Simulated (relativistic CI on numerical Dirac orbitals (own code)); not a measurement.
**Slater and spin-orbit integrals, Ra⁴⁹⁺**

These numbers are calculated, not measured: Dirac-Coulomb-Breit CI, separate exchange-only KLI orbitals for each configuration, a model potential for QED, unscaled Slater integrals (own radial code, finite nucleus).

Slater integrals F^k, G^k are unscaled and averaged over j, outside the closed core [Ar] 3d10; ζ comes from projecting the Hamiltonian with its Breit term on Σ l·s of the shell.

- 4s2 4p6 4d3: F^2(4d,4d) = 305570, F^4(4d,4d) = 208300, ζ(4d) = 151120 cm⁻¹; <r>(4d) = 0.3265, <r^2>(4d) = 0.122 (bohr units).
- 4s2 4p6 4d2 4f: F^2(4d,4d) = 305390, F^4(4d,4d) = 208170, ζ(4d) = 150960, F^2(4d,4f) = 309000, F^4(4d,4f) = 200380, G^1(4d,4f) = 301270, G^3(4d,4f) = 212760, G^5(4d,4f) = 157890, ζ(4f) = 30520 cm⁻¹; <r>(4d) = 0.3267, <r^2>(4d) = 0.1222, <r>(4f) = 0.3003, <r^2>(4f) = 0.1017 (bohr units).
- 4s2 4p5 4d4: ζ(4p) = 1.2333e+06, F^2(4d,4d) = 305510, F^4(4d,4d) = 208250, F^2(4p,4d) = 305000, G^1(4p,4d) = 375420, G^3(4p,4d) = 241080, ζ(4d) = 150650 cm⁻¹; <r>(4p) = 0.3271, <r^2>(4p) = 0.1215, <r>(4d) = 0.3265, <r^2>(4d) = 0.122 (bohr units).

(1) Give the Racah parameters of the d shell in 4s2 4p6 4d3.

Averages of the first 10 configurations, taken without configuration mixing, which lowers the lowest level and can move excited configurations by several eV; other configurations of the list can lie among them:

```tsv
Configuration	Parity	States	Average energy above the lowest level (eV)
4s2 4p6 4d3	even	120	87.7
4s2 4p6 4d2 4f	odd	630	372.4
4s2 4p5 4d4	odd	1260	414.4
4s 4p6 4d4	even	420	722.3
4s 4p6 4d3 4f	odd	3360	1004.3
4s2 4p6 4d2 5s	even	90	892.9
4s2 4p6 4d 4f 5s	odd	280	1176.8
4s2 4p6 4d2 5p	odd	270	1027.2
4s2 4p6 4d2 5d	even	450	1178.1
4s2 4p5 4d3 5s	odd	1440	1217.3
```

Answers

(1) B = F²/49 − 5F⁴/441 = 3875 cm⁻¹ and C = 35F⁴/441 = 16532 cm⁻¹.

Run time: the run behind this took 2.8 s of wall time on one thread of Arm Neoverse N1. The host was shared, so the time is rough.
